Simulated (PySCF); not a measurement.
Two-component Hartree-Fock for Fm(55+) (fermium, charge +55)

Start: [Kr] 4d9; 4d3/2 filled at m_j = -1/2, +1/2, +3/2; 4d5/2 filled at m_j = -5/2, -3/2, -1/2, +1/2, +3/2, +5/2. Calculated with PySCF 2.14 in an even-tempered Gaussian basis (16 s from 8.9 bohr⁻², ratio 2.8; 14 p from 12 bohr⁻², ratio 2.8; 9 d from 12 bohr⁻², ratio 2.8; 3 f from 49 bohr⁻², ratio 3): generalised Hartree-Fock with the X2C-1e Hamiltonian and a Gaussian nucleus; one run each with spin-orbit coupling (SO) screened by Boettger's factors, then bare. This is a chosen level, not necessarily the ground level.

```
spinor shell  electrons  ε, screened SO (eV)  ε, bare SO (eV)  weight of nominal j (bare SO)  rms radius, bare SO (bohr)
       1s1/2          2            -145657.8        -145650.8                          1.000                      0.0134
       2s1/2          2             -30645.7         -30643.5                          1.000                      0.0543
       2p1/2          2             -29713.4         -29841.4                          1.000                      0.0449
       2p3/2          4             -23877.2         -23849.7                          1.000                      0.0558
       3s1/2          2             -10115.4         -10114.8                          1.000                       0.138
       3p1/2          2              -9694.6          -9724.5                          1.000                       0.130
       3d3/2          4              -7647.2          -7666.7                          1.000                       0.129
       3d5/2          6              -7375.6          -7364.0                          1.000                       0.135
       4s1/2          2              -4509.1          -4509.0                          1.000                       0.286
       4p1/2          2              -4312.5          -4322.2                          1.000                       0.282
       4p3/2          4              -3855.2          -3852.9                          1.000                       0.320
       4d3/2          3              -3574.9          -3581.3                          1.000                       0.301
       4d5/2          6              -3486.4          -3482.6                          1.000                       0.311
```

(1) Where does 3p3/2 lie, and what is the 3p spin-orbit splitting (bare SO)?

```json
{"quantity": "E (hartree)", "screened SO": "-32609.64244", "bare SO": "-32617.43137"}
{"quantity": "M_J", "screened SO": "3/2", "bare SO": "3/2"}
{"quantity": "⟨J²⟩", "screened SO": "3.750", "bare SO": "3.750"}
{"quantity": "⟨L²⟩", "screened SO": "6.351", "bare SO": "6.371"}
{"quantity": "⟨S²⟩", "screened SO": "1.101", "bare SO": "1.120"}
```

Each row is a mean over spinors that exchange with the open shell spreads, by up to 19.038 eV (4p1/2).

Breit and QED terms are absent; they matter most for the inner s and p1/2 levels.

Densities and radii are taken from the X2C orbitals without a picture-change correction, which distorts them close to the nucleus.

Results:

(1) At -8269.7 eV, 1454.8 eV above 3p1/2.
